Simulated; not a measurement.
Basis-set extrapolation for C2HBClF (`FC1=C(Cl)B1`) (PBE0-D4/def2-TZVP geometry, frozen core). Multiplicity 1, RHF reference.

```tsv
	def2-TZVPP	def2-QZVPP
HF	-659.958425	-659.979592
MP2 correlation	-0.822539	-0.891238
CCSD(T) correlation	-0.886152	not run
```

Energies in hartree. Use E(X) = E(∞) + A·exp(−7.88·√X) for Hartree–Fock and E(X) = E(∞) + B·X^(−2.97) for correlation, with X = 3 and 4, and add CCSD(T) minus MP2 of the smaller set to the MP2 limit.

Problem. What is the CCSD(T) energy at the basis-set limit?

Solution. HF limit: -659.979592 + (-0.021167) × 0.13774 = -659.98251. MP2 limit: -0.891238 + (-0.068699) × 0.74074 = -0.94213. Higher-order term: -0.886152 − (-0.822539) = -0.06361. Total: -660.98825 hartree, 90.2 kcal/mol below CCSD(T)/def2-TZVPP.

Wall times of runs on this molecule (6 atoms): PBE0-D4/def2-TZVPP single point, 2.7 s; PBE0-D4/def2-TZVP vibrational analysis, 90 s. They ran on 2 threads of Arm Neoverse V1. The hosts were shared, so the times are rough. The program was a development build.
